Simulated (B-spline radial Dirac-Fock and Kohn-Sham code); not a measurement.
# Binding energies of Nb⁵⁺

System: Nb⁵⁺, configuration [Ar] 3d10 4s2 4p6, inside a Watson sphere of charge -5 and radius 1.8 Å (a model of the Madelung potential; inside it an electron's potential energy is raised by 40.0 eV); nuclear rms radius 4.324 fm (A = 93).

Input of the calculation (task.json; shells as n, l, electrons):

```json
{"items": [{
  "Z": 41,
  "q": 5,
  "cfg": [[1, 0, 2], [2, 0, 2], [2, 1, 6], [3, 0, 2], [3, 1, 6], [3, 2, 10], [4, 0, 2], [4, 1, 6]],
  "A": 93,
  "rrms": 4.324,
  "watson": [-5, 1.8],
  "do": ["binding"]
}]}
```

Launch: `python xray_run.py task.json out`

Level of theory: multi-electron Dirac-Fock with separately optimised hole states, Breit and Lamb-shift corrections added in first order; a B-spline atomic structure program. Correlation and solid-state effects are left out. Energies are counted from the vacuum level.

All terms are in eV, carry their sign (relaxation lowers the binding energy) and add up to the binding energy; ⟨r⟩ is the mean radius of the orbital in the initial state.

```csv
subshell,−ε (Koopmans),relaxation,Breit,QED,binding energy,⟨r⟩ (bohr)
K,19124.8,-53.43,-33.60,-16.69,19021.1,0.036
L1,2770.2,-25.38,-2.79,-1.92,2740.1,0.157
L2,2535.1,-28.22,-4.78,0.20,2502.3,0.135
L3,2438.7,-27.52,-3.16,-0.01,2408.1,0.139
M1,514.4,-7.06,-0.33,-0.35,506.7,0.440
M2,424.4,-7.27,-0.62,0.04,416.6,0.436
M3,408.2,-7.01,-0.35,0.01,400.8,0.446
M4,249.9,-7.89,-0.11,0.04,241.9,0.429
M5,246.9,-7.79,0.00,0.03,239.2,0.433
N1,93.53,-0.80,-0.04,-0.06,92.63,1.130
N2,64.09,-0.76,-0.08,0.01,63.27,1.219
N3,61.62,-0.72,-0.04,0.00,60.87,1.242
```

For the deepest level, K (1s), the Breit terms make up -0.177 % of the binding energy, QED -0.088 % and orbital relaxation -0.281 %.
